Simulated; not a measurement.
Reactions of CH$_{6}$BFO$_{2}$Si, SMILES `CBO[SiH](O)F`.

Program: an electronic-structure code. Geometries: PBE0-D4/def2-TZVP. ΔE: electronic, gas phase. CCSD(T)/CBS adds triple-zeta CCSD(T) − MP2 to the extrapolated MP2 energy (def2 sets, frozen cores). This one scheme is used for every species. DFT in def2-TZVPP. def2 core potentials past Kr. For In outer-core shells are correlated without core-valence functions, which leaves a few kJ/mol of doubt a bond. One conformer a species, not always the lowest.

```csv
reaction,HF/CBS(def2) (eV),ωB97X-V (eV)
`CBO[SiH](O)F` + `CO[SiH](C)O` → `C[Si@H](O)O[Si@@H](O)F` + `CBOC`,-0.30,-0.39
`CBO[SiH](O)F` + `B1CBO1` → `BO[SiH](O)F` + `CC1BOB1`,0.66,0.68
`CBO[SiH](O)F` + `O[SiH](O)S` → `O[SiH](O)S[SiH](O)F` + `CBO`,0.69,0.31
`CBO[SiH](O)F` + `[NH2][In]([Cl])[O][SiH3]` → `CBO[SiH](N)F` + `[OH][In]([Cl])[O][SiH3]`,0.44,0.38
`CBO[SiH](O)F` + `CC(C)N` → `CNC(C)C` + `BO[SiH](O)F`,0.91,0.91
`CBO[SiH](O)F` + `BS` → `BSBC` + `O[SiH](O)F`,0.86,0.73
`CBO[SiH](O)F` + `CC[SiH3]` → `CBO[SiH2]F` + `CC(O)[SiH3]`,2.33,2.20
`CBO[SiH](O)F` + `C=CN(C)[SiH2]Cl` → `CN([SiH2]Cl)[SiH](O)F` + `C=COBC`,1.06,0.89
`CBO[SiH](O)F` + `BOCN` → `BO[SiH](O)F` + `CBOCN`,0.18,0.22
`CBO[SiH](O)F` + `NBS` → `O[SiH](F)NBS` + `CBO`,0.61,0.47
```

Q: Give the CCSD(T)/CBS values in the same order. (An estimate is asked.)

A: The calculation gave: -0.40, 0.68, 0.33, 0.40, 0.94, 0.70, 2.28, 0.93, 0.21, 0.46 eV.

Largest T1 diagnostic: 0.015, for `[OH][In]([Cl])[O][SiH3]`.

Wall times of runs on species here (5 to 16 atoms): PBE0-D4/def2-TZVPP single point (28 runs), 0.55 to 13 s each on 2 to 4 threads, plus one NVIDIA H100 GPU for 5 of the runs; PBE0-D4/def2-TZVP vibrational analysis (19 runs), 8 s to 4.5 min each on 2 to 4 threads, plus one NVIDIA H100 GPU for one of the runs. They ran on various AMD EPYC, Arm Neoverse and Intel Xeon processors (where recorded). Some hosts and some GPUs were shared with other jobs. The program was a development build.
